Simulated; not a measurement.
Values are calculated unless marked as measured or tabulated.
Ionisation ladder of tantalum, from Ta31+ to Ta40+. Each ion is in the ground configuration listed by NIST, and IE = E(next ion) - E(this ion). Code: a radial shooting solver on a logarithmic mesh with Libxc functionals. Model: non-relativistic Kohn-Sham, TPSS, spin-polarised, spherical densities, point nucleus; open shells are filled with parallel spins first (spin-orbit coupling, left out, can overturn this in heavy ions); meta-GGA in the generalised Kohn-Sham scheme; relativity is left out, which matters for an element this heavy.

Ta31+: configuration [Kr] 4d6; E (hartree) -14302.8551; IE, Delta-SCF (eV) 1265.2; IE, NIST (eV) 1262; kind theory; error (eV) +3.2
Ta32+: configuration [Kr] 4d5; E (hartree) -14256.3592; IE, Delta-SCF (eV) 1328.2; IE, NIST (eV) 1313; kind theory; error (eV) +15.2
Ta33+: configuration [Kr] 4d4; E (hartree) -14207.5473; IE, Delta-SCF (eV) 1379.0; IE, NIST (eV) 1382; kind theory; error (eV) -3.0
Ta34+: configuration [Kr] 4d3; E (hartree) -14156.8703; IE, Delta-SCF (eV) 1430.1; IE, NIST (eV) 1434; kind theory; error (eV) -3.9
Ta35+: configuration [Kr] 4d2; E (hartree) -14104.3134; IE, Delta-SCF (eV) 1481.7; IE, NIST (eV) 1490; kind theory; error (eV) -8.3
Ta36+: configuration [Kr] 4d1; E (hartree) -14049.8637; IE, Delta-SCF (eV) 1533.4; IE, NIST (eV) 1542; kind theory; error (eV) -8.6
Ta37+: configuration [Kr]; E (hartree) -13993.5110; IE, Delta-SCF (eV) 1732.9; IE, NIST (eV) 1748; kind theory; error (eV) -15.1
Ta38+: configuration [Ar] 3d10 4s2 4p5; E (hartree) -13929.8264; IE, Delta-SCF (eV) 1782.9; IE, NIST (eV) 1799; kind theory; error (eV) -16.1
Ta39+: configuration [Ar] 3d10 4s2 4p4; E (hartree) -13864.3055; IE, Delta-SCF (eV) 1832.0; IE, NIST (eV) 1857; kind theory; error (eV) -25.0
Ta40+: configuration [Ar] 3d10 4s2 4p3; E (hartree) -13796.9803; IE, Delta-SCF (eV) 1898.1; IE, NIST (eV) 1910; kind theory; error (eV) -11.9

Reference values: NIST Atomic Spectra Database (exp. = measured, semi-emp. = semi-empirical, theory = theoretical value adopted there). The ionisation energy per charge of the ion left behind rises most, in proportion, at Ta37+ ([Kr]), from 41.444 to 45.604 eV. Relativity is left out here, which matters for elements this heavy. Open shells are spherical and high-spin; term and fine-structure splittings are not resolved.

Run times: 11 timed runs behind this took 0.13 to 4.1 s of wall time each (median 0.15 s), on one thread (processor not recorded).
